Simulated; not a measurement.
Basis-set extrapolation for CH8AlPSi2 (`[AlH2][PH][SiH]1C[SiH2]1`) (PBE0-D4/def2-TZVP geometry, frozen core). Multiplicity 1, RHF reference.

|  | def2-TZVPP | def2-QZVPP |
| --- | --- | --- |
| HF | -1203.071888 | -1203.107791 |
| MP2 correlation | -0.664833 | -0.711983 |
| CCSD(T) correlation | -0.769102 | not run |

Energies in hartree. Use E(X) = E(∞) + A·exp(−7.88·√X) for Hartree–Fock and E(X) = E(∞) + B·X^(−2.97) for correlation, with X = 3 and 4, and add CCSD(T) minus MP2 of the smaller set to the MP2 limit.

What is the CCSD(T) energy at the basis-set limit?

HF limit: -1203.107791 + (-0.035903) × 0.13774 = -1203.11274. MP2 limit: -0.711983 + (-0.047150) × 0.74074 = -0.74691. Higher-order term: -0.769102 − (-0.664833) = -0.10427. Total: -1203.96392 hartree, 3.35 eV below CCSD(T)/def2-TZVPP.

Wall-clock times of runs on this molecule (13 atoms): PBE0-D4/def2-TZVPP single point, 5 s; CCSD(T)/def2-TZVPP single point, 13 min. They ran on 4 threads of Arm Neoverse V2. The hosts were shared, and the program was a development build.
